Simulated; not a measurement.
Values are calculated unless marked as measured or tabulated.
Correlation energies from several functionals, in hartree. Species: Kr [Kr]; Si2+ [Ne] 3s2; O+ [He] 2s2 2p3; Mg+ [Ne] 3s1; Be+ [He] 2s1. Level of theory: non-relativistic Kohn-Sham, exchange-only LDA, spin-polarised, spherical densities, point nucleus (a radial shooting solver on a logarithmic mesh with Libxc functionals). Every spin shell is full or empty, so the densities are truly spherical. Functionals are evaluated on that one density, not self-consistently.

functional,Kr,Si2+,O+,Mg+,Be+
PW92,-3.2661,-0.96657,-0.45793,-0.84045,-0.17198
PZ,-3.2643,-0.96434,-0.45091,-0.83730,-0.17119
Wigner,-1.9076,-0.62316,-0.27326,-0.53657,-0.10837
PBEsol,-2.0110,-0.51259,-0.22537,-0.45050,-0.068421
LYP,-1.7486,-0.49729,-0.20674,-0.42775,-0.061320
P86,-2.0028,-0.49361,-0.20466,-0.42653,-0.054499
AM05,-3.0178,-0.87018,-0.40872,-0.75705,-0.15033
TPSS,-1.7640,-0.43663,-0.19205,-0.38234,-0.051781
revTPSS,-1.7913,-0.44896,-0.19984,-0.39276,-0.054699
B95,-2.1088,-0.51630,-0.20679,-0.44068,-0.061665
Tao-Mo,-1.6817,-0.39224,-0.16035,-0.34305,-0.036812

Time and hardware: 5 timed runs behind this took 0.07 to 0.15 s of wall time each (median 0.09 s), on one thread (processor not recorded).
